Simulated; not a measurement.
Neutral rubidium, configuration [Kr] 5s1 (the NIST ground configuration). All-electron calculation, non-relativistic Kohn-Sham, LDA (Slater exchange, VWN5 correlation), spin-unpolarised, spherical densities, point nucleus; relativity is left out, which matters for an element this heavy. Program: a radial shooting solver on a logarithmic mesh with Libxc functionals.

Radial electron density D(r) = 4 pi r^2 rho(r):

| r (bohr) | D(r) (e/bohr) |
|---|---|
| 0.003014 | 3.194 |
| 0.003537 | 4.232 |
| 0.004118 | 5.494 |
| 0.004833 | 7.177 |
| 0.005671 | 9.291 |
| 0.006655 | 11.90 |
| 0.00781 | 15.05 |
| 0.009165 | 18.76 |
| 0.01076 | 22.98 |
| 0.01262 | 27.60 |
| 0.01481 | 32.40 |
| 0.01738 | 37.02 |
| 0.0204 | 41.03 |
| 0.02394 | 43.95 |
| 0.02786 | 45.32 |
| 0.0327 | 45.09 |
| 0.03837 | 43.35 |
| 0.04503 | 40.80 |
| 0.05285 | 38.58 |
| 0.06201 | 38.01 |
| 0.07277 | 40.04 |
| 0.0854 | 44.55 |
| 0.1002 | 50.12 |
| 0.1176 | 54.24 |
| 0.138 | 54.48 |
| 0.162 | 49.95 |
| 0.1901 | 42.27 |
| 0.2213 | 35.36 |
| 0.2597 | 31.89 |
| 0.3047 | 33.32 |
| 0.3576 | 37.16 |
| 0.4196 | 39.08 |
| 0.4924 | 36.08 |
| 0.5779 | 28.53 |
| 0.6781 | 19.47 |
| 0.7958 | 12.22 |
| 0.9339 | 8.249 |
| 1.096 | 6.926 |
| 1.286 | 6.596 |
| 1.509 | 5.967 |
| 1.757 | 4.774 |
| 2.062 | 3.231 |
| 2.42 | 1.880 |
| 2.839 | 0.9837 |
| 3.332 | 0.5219 |
| 3.91 | 0.3321 |
| 4.589 | 0.2553 |
| 5.385 | 0.2006 |
| 6.319 | 0.1405 |
| 7.416 | 0.08200 |
| 8.703 | 0.03840 |
| 10.21 | 0.01399 |
| 11.89 | 0.004131 |
| 13.95 | 0.0008453 |
| 16.37 | 0.0001228 |

D(r) has 3 maxima, at r = 0.0295, 0.128, 0.416 bohr, and minima at 0.0596, 0.266 bohr, inside which lie 2.07, 11.07 electrons.

Time and hardware: the calculation behind this took 0.09 s (wall time) on one thread (processor not recorded).
